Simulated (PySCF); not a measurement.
## Fine-structure interval of Es(54+) by level of theory

Es(54+) [Kr] 4d9 [4d3/2^4 4d5/2^5, M_J = 5/2] → Es(54+) [Kr] 4d9 [4d3/2^3 4d5/2^6, M_J = 3/2], as a difference of total energies. All numbers are calculated (PySCF 2.14, the two-component X2C-1e Hamiltonian, in an even-tempered Gaussian basis (16 s from 8.6 bohr⁻², ratio 2.8; 14 p from 11 bohr⁻², ratio 2.8; 9 d from 11 bohr⁻², ratio 2.8; 3 f from 48 bohr⁻², ratio 3)). Correlated levels: [Ar] 3d10 frozen; the 88 highest virtual spinors dropped. "Screened" scales the spin-orbit matrix elements by Boettger's factors to mimic the two-electron term; Breit and QED terms are absent.

```json
{"method": "GHF (screened spin-orbit)", "fine-structure interval (cm⁻¹)": "674560"}
{"method": "GMP2 (screened spin-orbit)", "fine-structure interval (cm⁻¹)": "675190"}
{"method": "GHF (bare spin-orbit)", "fine-structure interval (cm⁻¹)": "751740"}
```
